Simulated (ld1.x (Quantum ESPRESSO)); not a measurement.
## Np TM: all-electron and pseudo phase curves

neptunium (Np), norm-conserving Troullier–Martins (Kleinman–Bylander form), made with ld1.x (Quantum ESPRESSO) 7.5 (LDA (PZ), scalar-relativistic). Core [Xe] 4f14 5d10 6s2, reference 5f4 6p6 6d1 7s1 7p0 (charge +1). Waves: 7s (bound): rc 3.20 bohr; 6p (bound): rc 2.30 bohr; 5f (bound): rc 1.05 bohr; 6d (bound): rc 3.75 bohr. Local part: the d channel. Core correction: none.

The phase is arctan(r·u′/u) with u = r·R(r), unwrapped; energies in Ry, scanned from -4 to 5 Ry. A pole is an energy at which the radial function vanishes at the test radius. The pseudo phase is shifted by a multiple of π to meet the all-electron one at the reference energy, and phase errors are pseudo minus all-electron; the curves can meet again beyond the range given. Levels narrower than the energy grid can be missing from the lists of poles.

Q: For each channel, where are the poles, and over which energies does the pseudopotential scatter like the atom?

A:

| channel | radius (bohr) | reference energy (Ry) | poles, all-electron | poles, pseudo | unbroken range about the reference energy with phases within 0.05 rad | phase error 1 Ry above the reference energy (rad) |
| --- | --- | --- | --- | --- | --- | --- |
| s | 4.05 | -0.72 | -0.03, 3.86 | -1.13, -0.02, 3.08 | -1.0 to 1.2 | +0.003 |
| p | 4.05 | -2.23 | -2.21, 0.94 | -2.21, 0.82, 4.40 | below -0.5 | -0.001 |
| d | 4.05 | -0.60 | -0.34, 2.53 | -0.34, 2.42 | below 0.7 | -0.005 |
| f | 4.05 | -0.78 | -0.76, 1.52, 4.95 | -0.76, 1.63 | below 0.2 | +0.039 |

Note: ghost state, extra bound levels that the all-electron valence spectrum of the same l lacks: s at -15.5 eV. A true bound ghost makes a file unfit for plane-wave use.

Phases in the p channel:

```tsv
E (Ry)	all-electron	pseudo
-4.00	1.432	1.432
-3.76	1.426	1.426
-3.52	1.419	1.420
-3.28	1.412	1.412
-3.04	1.402	1.402
-2.80	1.389	1.389
-2.56	1.369	1.369
-2.32	1.276	1.276
-2.08	-1.734	-1.734
-1.84	-1.779	-1.779
-1.60	-1.812	-1.812
-1.36	-1.851	-1.852
-1.12	-1.908	-1.910
-0.88	-2.005	-2.010
-0.64	-2.207	-2.225
-0.40	-2.782	-2.866
-0.16	-3.869	-3.961
0.08	-4.355	-4.398
0.32	-4.535	-4.563
0.56	-4.628	-4.650
0.80	-4.686	-4.708
1.04	-4.731	-4.755
1.28	-4.769	-4.798
1.52	-4.807	-4.846
1.76	-4.849	-4.910
2.00	-4.905	-5.015
2.24	-4.992	-5.259
2.48	-5.163	-6.143
2.72	-5.658	-7.248
2.96	-6.854	-7.556
3.20	-7.411	-7.673
3.44	-7.594	-7.737
3.68	-7.682	-7.778
3.92	-7.734	-7.808
4.16	-7.769	-7.833
4.40	-7.795	-7.854
4.64	-7.816	-7.875
4.88	-7.834	-7.895
```

The phases are scanned on a grid, which can step over a narrow ghost, so a range of agreement may be shorter than given.

Timing: the run behind this took 10 s (wall time) on one thread (processor not recorded).
